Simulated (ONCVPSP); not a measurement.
## LDA (Perdew-Wang 92) ONCV dataset for astatine, scalar-relativistic all-electron reference.

At, optimised norm-conserving Vanderbilt (ONCV), made with ONCVPSP 4.0.1 (LDA (Perdew-Wang 92), scalar-relativistic). Core [Kr] 4d10 4f14, reference 5s2 5p6 5d10 6s2 6p5. Waves: 5s+6s: rc 1.20 bohr, ncon 4, nbas 7, qcut 10.7 1/bohr, 2 projectors; 5p+6p: rc 1.35 bohr, ncon 4, nbas 7, qcut 10.5 1/bohr, 2 projectors; 5d: rc 1.65 bohr, ncon 3, nbas 8, qcut 7.5 1/bohr, 3 projectors, debl 2.7 Ha. Local part: polynomial inside 0.90 bohr (lpopt 3, dvloc0 3 Ha). Core correction: Teter function fitted to the true core (icmod 2), fcfact 0.15.

All-electron outer shells of the reference configuration (LDA (PZ), scalar-relativistic, ld1.x):

```
shell  level (eV)  outermost node (bohr)  outermost maximum (bohr)
   4d     -488.52                   0.18                      0.37
   4f     -194.85                      –                      0.33
   5s     -186.73                   0.43                      0.74
   5p     -116.90                   0.46                      0.81
   5d      -39.73                   0.49                      0.97
   6s      -19.66                   0.93                      1.70
   6p       -6.85                   1.07                      2.16
```

Calculated quality:

```
Cutoffs needed             : 44 Ha and 51 Ha (the cutoffs (Ha) at which the residual kinetic energy of the hardest occupied pseudo-wave falls to 1 and 0.1 mHa per electron)
Ghost test                 : no bound ghost flagged; GHOST(+) flagged for s at 338.9 eV
Largest excitation error   : -29 meV (all-electron minus pseudo) for 5s2 5p6 5d10 6s2 6p2, out of 4 test configurations
rms error of d²Exc/dni dnj : 5.54 mHa without and 1.07 mHa with the model core
```

Generation and tests took about 4.3 s on one core of a shared server CPU.
